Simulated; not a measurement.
Results of a calculation; reference values are marked as such.
Rf3+, 101 electrons, occupied as [Rn] 5f14 7s1.

Code: a radial shooting solver on a logarithmic mesh with Libxc functionals. Model: Dirac Kohn-Sham, BLYP, spin-unpolarised, spherical densities, finite nucleus; Fermi nuclear charge, rms radius 5.95 fm (estimated from 0.836 A^(1/3) + 0.57 fm).

Energy parts (hartree):
| part | energy |
|---|---|
| total | -38712.9343 |
| kinetic | 51357.4172 |
| electron-nucleus | -103508.4626 |
| Hartree | 14044.5511 |
| exchange-correlation | -606.4399 |

Orbitals (lengths in bohr, moments of r in powers of bohr; <r^-3> diverges for s and p1/2; r(90%) holds 90 % of the orbital's charge):
\begin{tabular}{lrrrrrrr}
orbital & occ. & eigenvalue (hartree) & <r^2> & <r> & r(90%) & <r^-3> & small-component weight \\ \hline
1s1/2 & 2 & -5775.554 & 0.0001814 & 0.01125 & 0.0212 & - & 1.71e-01 \\
2s1/2 & 2 & -1133.933 & 0.002612 & 0.04625 & 0.0741 & - & 4.13e-02 \\
2p1/2 & 2 & -1100.561 & 0.001735 & 0.03662 & 0.0632 & - & 4.17e-02 \\
2p3/2 & 4 & -836.2167 & 0.002887 & 0.04863 & 0.0792 & 55720 & 3.32e-02 \\
3s1/2 & 2 & -297.7652 & 0.01705 & 0.1214 & 0.180 & - & 1.44e-02 \\
3p1/2 & 2 & -281.9197 & 0.01506 & 0.1130 & 0.172 & - & 1.44e-02 \\
3p3/2 & 4 & -219.1004 & 0.02105 & 0.1344 & 0.202 & 14610 & 1.19e-02 \\
3d3/2 & 4 & -194.2226 & 0.01554 & 0.1150 & 0.179 & 2632 & 1.18e-02 \\
3d5/2 & 6 & -182.5527 & 0.01710 & 0.1211 & 0.187 & 1864 & 1.12e-02 \\
4s1/2 & 2 & -81.85552 & 0.07727 & 0.2613 & 0.374 & - & 5.49e-03 \\
4p1/2 & 2 & -74.33396 & 0.07571 & 0.2575 & 0.374 & - & 5.40e-03 \\
4p3/2 & 4 & -56.98393 & 0.1007 & 0.2977 & 0.429 & 4121 & 4.42e-03 \\
4d3/2 & 4 & -45.16898 & 0.09712 & 0.2904 & 0.429 & 715.6 & 4.20e-03 \\
4d5/2 & 6 & -42.16719 & 0.1045 & 0.3016 & 0.444 & 490.6 & 3.98e-03 \\
4f5/2 & 6 & -26.60023 & 0.09258 & 0.2826 & 0.433 & 129.6 & 3.63e-03 \\
4f7/2 & 8 & -25.74730 & 0.09594 & 0.2879 & 0.440 & 119.1 & 3.54e-03 \\
5s1/2 & 2 & -20.15727 & 0.3096 & 0.5259 & 0.741 & - & 1.97e-03 \\
5p1/2 & 2 & -16.95791 & 0.3266 & 0.5389 & 0.765 & - & 1.86e-03 \\
5p3/2 & 4 & -12.30367 & 0.4350 & 0.6223 & 0.884 & 1097 & 1.48e-03 \\
5d3/2 & 4 & -7.63167 & 0.5146 & 0.6731 & 0.976 & 165.9 & 1.24e-03 \\
5d5/2 & 6 & -6.95225 & 0.5577 & 0.7008 & 1.02 & 111.1 & 1.16e-03 \\
5f5/2 & 6 & -1.72292 & 1.020 & 0.9230 & 1.44 & 17.62 & 6.95e-04 \\
5f7/2 & 8 & -1.61252 & 1.086 & 0.9510 & 1.49 & 15.68 & 6.61e-04 \\
6s1/2 & 2 & -3.84846 & 1.455 & 1.142 & 1.62 & - & 4.93e-04 \\
6p1/2 & 2 & -2.84723 & 1.760 & 1.252 & 1.80 & - & 4.07e-04 \\
6p3/2 & 4 & -2.07861 & 2.550 & 1.507 & 2.17 & 168.0 & 2.78e-04 \\
6d3/2 & 0 & -1.01796 & 4.921 & 2.077 & 3.10 & 13.68 & 1.38e-04 \\
6d5/2 & 0 & -0.96354 & 5.428 & 2.183 & 3.25 & 8.807 & 1.24e-04 \\
7s1/2 & 1 & -1.03199 & 8.170 & 2.713 & 3.84 & - & 9.04e-05 \\
7p1/2 & 0 & -0.80607 & 10.82 & 3.120 & 4.43 & - & 6.96e-05 \\
7p3/2 & 0 & -0.68711 & 14.30 & 3.589 & 5.06 & 28.69 & 5.62e-05 \\
\end{tabular}

The highest occupied level is 7s1/2 at -28.082 eV. For comparison, the ionisation energy in NIST's Atomic Spectra Database is 31.87 eV (theoretical). In exact Kohn-Sham theory the highest level is minus the ionisation energy, but local and semilocal functionals leave it too shallow, through self-interaction and a potential that decays too fast; potentials with the right tail come closer. The density falls to 0.001 e/bohr^3 at r = 3.81 bohr. The electron density at the nucleus is 1.719e+07 e/bohr^3.

Beside tabulated values, note that spin-unpolarised runs miss the spin-polarisation part of the exchange energy of open shells.

Time and hardware: the calculation behind this needed 0.21 s (wall time) on one thread (processor not recorded).
